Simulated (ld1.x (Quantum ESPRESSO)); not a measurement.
## Pseudopotential generation for titanium (Ti): RRKJ, LDA (PZ), scalar-relativistic.

* Element: Ti
* Generator: ld1.x (Quantum ESPRESSO) 7.5
* Type: norm-conserving RRKJ (Kleinman–Bylander form)
* Functional: LDA (PZ)
* Relativity: scalar-relativistic
* Frozen core: [Ne]
* Valence charge: 12
* Reference configuration: 3s2 3p6 3d2 4s1.75 4p0 (charge +0.25)
* Partial waves: 3s (bound): rc 1.40 bohr; 3p (bound): rc 1.40 bohr; 3d (bound): rc 1.10 bohr
* Local potential: the d channel
* Core correction: a·sin(br)/r model core inside 0.50 bohr
* rho0: 0.005

Occupied shells without a wave of their own: 4s. They enter only through the test configuration that unscreens the potential, and ld1.x also counts them in the model core charge.

All-electron outer shells of the reference configuration (LDA (PZ), scalar-relativistic, ld1.x):

```
shell  level (eV)  outermost node (bohr)  outermost maximum (bohr)
   2s     -537.16                   0.09                      0.27
   2p     -445.67                      –                      0.22
   3s      -63.96                   0.40                      0.87
   3p      -40.49                   0.37                      0.90
   3d       -6.13                      –                      0.97
   4s       -6.02                   1.24                      2.85
   4p       -2.76                   1.38                      3.66
```

Estimate the cutoffs (Ry, on a coarse ladder) from which the occupation-weighted sum of valence levels, in a spherical-Bessel basis at the reference potential, stays within 10 and 1 mRy of its value at 400 Ry.

140 Ry and 160 Ry.

Does the potential have ghost states?

No extra level below or beside the all-electron valence levels (s, p, d, f tested).

Which valence shell sets the plane-wave cutoff?

3d: its level needs 140 Ry to come within 1 mRy, against 100 Ry for 4s.

Tests: 3s2 3p6 3d2 4s2 4p0; 3s2 3p6 3d2 4s1 4p0; 3s2 3p6 3d2 4s0 4p0; 3s2 3p6 3d3 4s0 4p0; 3s2 3p6 3d2 4s0 4p2; 3s2 3p6 3d2.5 4s1.5 4p0; 3s2 3p6 3d1 4s2 4p1. Which has the largest error in its energy relative to the reference configuration, and how large is it?

3s2 3p6 3d2 4s0 4p0, with -884 meV (all-electron minus pseudo) on +20.01 eV.

ld1.x takes every shell without a wave as core, so the model core holds the 4s electrons as well and exchange and correlation see them twice. This cancels in the reference configuration, but the file is broken for other ones, and its errors say nothing about a proper core correction.

Run time: the calculation behind this took 2.6 s (wall time) on one thread (processor not recorded).
